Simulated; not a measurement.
Reactions of BBrClH2N (`NB(Cl)Br`).

Isolated molecules relaxed with PBE0-D4/def2-TZVP; ΔE leaves out vibrations. CBS: MP2 limit from def2 TZ/QZ plus the TZ coupled-cluster correction, frozen cores. This one scheme is used for every species, atoms too. Functionals use def2-TZVPP. Open shells (•) are unrestricted, without spin–orbit coupling. Spin–orbit coupling would lower the free atoms: a little for B, Cl; clearly for Br. Elements past krypton have def2 core potentials. For Br, Ge, W outer-core shells are correlated without core-valence functions, so the limit isn't a true one: a few kJ/mol of doubt a bond, and 10 to 20 or more in all where bonds break to atoms. Scalar relativity is left out up to krypton. One conformer a species, not always the lowest.

```csv
reaction,ωB97M-V (kJ/mol),CCSD/CBS(def2) (kJ/mol)
`NB(Cl)Br` + H₂ → `NBBr` + HCl,54,48
`NB(Cl)Br` → B• + Br• + Cl• + 2 H• + N•,2159,2100
`NB(Cl)Br` + H–F → `FB(Cl)Br` + NH₃,-8,-2
`NB(Cl)Br` + HCl → `ClB(Cl)Br` + NH₃,53,54
`NB(Cl)Br` + H–F → `NB(F)Br` + HCl,-54,-50
`NB(Cl)Br` + `[SiH3]O[SiH](Br)O[SiH3]` → `NB(Br)Br` + `[SiH3]O[SiH](Cl)O[SiH3]`,3,2
`NB(Cl)Br` + `C[N]=[W](=[O])([F])[O]C` → `COB(N)Br` + `C[N]=[W](=[O])([F])[Cl]`,-58,-60
`NB(Cl)Br` + `O[SiH3]` → `[SiH3]OB(Cl)Br` + NH₃,-8,-10
`NB(Cl)Br` + CH₃OH → `COB(N)Br` + HCl,-42,-43
`NB(Cl)Br` + `[OH][GeH3]` → `NB(Cl)[O][GeH3]` + HBr,-46,-45
```

(1) Give the CCSD(T)/CBS values in the same order. (Estimate.)

Largest T1 diagnostic: 0.020, for `C[N]=[W](=[O])([F])[Cl]`.

## Answers

(1) The calculation gave: 53, 2142, -2, 51, -46, 2, -60, -11, -42, -43 kJ/mol.

Wall times of runs on species here (2 to 13 atoms): PBE0-D4/def2-TZVPP single point (21 runs), 0.05 to 13 s each on 2 to 4 threads, plus one NVIDIA H100 GPU for 3 of the runs; PBE0-D4/def2-TZVP vibrational analysis (18 runs), 0.15 s to 2.7 min each on 2 to 4 threads, plus one NVIDIA H100 GPU for 2 of the runs. They ran on various AMD EPYC, Arm Neoverse and Intel Xeon processors (where recorded). Some hosts and some GPUs were shared, and the program was a development build.
